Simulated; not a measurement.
cis-V(py)2Cl4 (C10H10Cl4N2V). Charge 0, multiplicity 2. Geometry PBE-D4/def2-SVP; atoms count from 1.

```xyz
27

C    -1.1293   -1.0599   -0.8123
C    -1.9903   -1.1907   -1.9086
C    -3.3323   -0.8128   -1.7638
C    -3.7567   -0.3131   -0.5249
C    -2.8263   -0.1945    0.5140
C     1.1987    1.2283   -0.3537
C     2.1781    1.6422   -1.2647
C     3.4994    1.2129   -1.0792
C     3.7853    0.3799    0.0112
C     2.7435   -0.0046    0.8633
Cl    1.3304   -0.0054    3.7800
Cl   -1.7518   -1.0105    3.4619
Cl    0.6263   -2.3170    1.4696
Cl   -0.8302    1.8333    1.9668
N    -1.5356   -0.5646    0.3740
N     1.4727    0.4149    0.6860
V    -0.1243   -0.2981    2.1220
H    -0.0791   -1.3861   -0.8643
H    -1.6066   -1.5951   -2.8563
H    -4.0384   -0.9114   -2.6026
H    -4.8010   -0.0134   -0.3539
H    -3.1084    0.1979    1.5010
H     0.1572    1.5764   -0.4320
H     1.9002    2.3018   -2.0993
H     4.2958    1.5274   -1.7711
H     4.8067    0.0236    0.2094
H     2.9160   -0.6613    1.7275
```

Single mean-field runs in def2-TZVP are fitted with def2-universal-jkfit. Another isomer (doublet) lies 0.05 eV lower at PBE0-D4/def2-TZVP; other spin states weren't run for this one.

(1) Estimate the Mulliken populations from the PBE0/def2-TZVP orbitals of the program.

(2) Where does the spin sit?

(3) And the Mayer bond orders between heavy atoms (over 0.3)?

Answers

(1) 
| atom | charge (e) | spin (α − β) | d electrons |
| --- | --- | --- | --- |
| C1 | -0.04 | 0.01 | – |
| C2 | -0.10 | 0.00 | – |
| C3 | -0.12 | 0.00 | – |
| C4 | -0.10 | 0.00 | – |
| C5 | 0.00 | 0.01 | – |
| C6 | -0.04 | 0.01 | – |
| C7 | -0.10 | 0.00 | – |
| C8 | -0.12 | 0.00 | – |
| C9 | -0.10 | 0.00 | – |
| C10 | 0.00 | 0.01 | – |
| Cl11 | -0.28 | -0.01 | – |
| Cl12 | -0.28 | -0.01 | – |
| Cl13 | -0.30 | -0.06 | – |
| Cl14 | -0.30 | -0.06 | – |
| N15 | -0.08 | -0.03 | – |
| N16 | -0.08 | -0.03 | – |
| V17 | 0.49 | 1.16 | 3.32 |
| H18 | 0.16 | 0.00 | – |
| H19 | 0.14 | 0.00 | – |
| H20 | 0.14 | 0.00 | – |
| H21 | 0.15 | 0.00 | – |
| H22 | 0.17 | 0.00 | – |
| H23 | 0.16 | 0.00 | – |
| H24 | 0.14 | 0.00 | – |
| H25 | 0.14 | 0.00 | – |
| H26 | 0.15 | 0.00 | – |
| H27 | 0.17 | 0.00 | – |
Mulliken values depend strongly on the basis.

(2) Summed by element: C 0.02, Cl -0.13, N -0.06, V 1.16, H 0.00, of 1 unpaired in all. Largest on single atoms: V17 1.16, Cl13 -0.06, Cl14 -0.06.

(3) Cl11–V17 1.13 (2.23 Å); Cl12–V17 1.13 (2.23 Å); Cl13–V17 1.06 (2.25 Å); Cl14–V17 1.06 (2.25 Å); N15–V17 0.43 (2.26 Å); N16–V17 0.43 (2.26 Å); C1–C2 1.44 (1.40 Å); C1–N15 1.36 (1.35 Å); C2–C3 1.44 (1.40 Å); C3–C4 1.45 (1.40 Å); C4–C5 1.45 (1.40 Å); C5–N15 1.35 (1.35 Å); C6–C7 1.44 (1.40 Å); C6–N16 1.36 (1.35 Å); C7–C8 1.44 (1.40 Å); C8–C9 1.45 (1.40 Å); C9–C10 1.45 (1.40 Å); C10–N16 1.35 (1.35 Å).
